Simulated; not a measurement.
Species: BeCl2, net charge 0, singlet state. SMILES: [Cl][Be][Cl]

Atoms: Be1, Cl2, Cl3. Bonds: Be1-Cl2, Be1-Cl3.

Optimised bond lengths (Å) and angles (degrees) at several levels: HF/def2-TZVP with the program; PBE0/def2-TZVP with the program; wB97X-V/def2-TZVP with the program.

```json
[
 {"coordinate": "Be1-Cl2", "HF/def2-TZVP": "1.809", "PBE0/def2-TZVP": "1.801", "wB97X-V/def2-TZVP": "?"},
 {"coordinate": "Cl2-Be1-Cl3", "HF/def2-TZVP": "180.0", "PBE0/def2-TZVP": "180.0", "wB97X-V/def2-TZVP": "?"}
]
```

Task: Fill in the missing entries.

Result: 
- Be1-Cl2, wB97X-V/def2-TZVP: 1.805
- Cl2-Be1-Cl3, wB97X-V/def2-TZVP: 180.0
